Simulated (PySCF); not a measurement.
Precursor series Zn N(CH3)2-H. All species are isolated molecules in the gas phase. One relaxed conformer stands for each flexible species; it need not be the lowest.

Quantity: redistribution energy (mixed species minus the weighted end members), in eV.

Case: 1 of 2 N(CH3)2 replaced by H: [Zn(N(CH3)2)(H)]. The other species in the difference include [Zn(N(CH3)2)2] (neutral, multiplicity 1). Geometry of [Zn(N(CH3)2)(H)] (neutral, multiplicity 1, Å):

```xyz
11

Zn    -0.0617    -0.0612    -0.0027
N      0.1920    -0.8601     1.6172
C      1.0995    -1.9614     1.8222
C     -0.5525    -0.5031     2.7990
H      1.8648    -1.7460     2.6136
H      0.5794    -2.9023     2.1443
H      1.6592    -2.2055     0.8941
H     -1.1851    -1.3446     3.1879
H      0.1123    -0.1990     3.6499
H     -1.2367     0.3507     2.6065
H     -0.2632     0.6180    -1.3543
```

Predict the redistribution energy (mixed species minus the weighted end members) from TPSSh-D3(BJ)/def2-TZVP // PBE-D3(BJ)/def2-SVP (PySCF).

-0.057 eV.
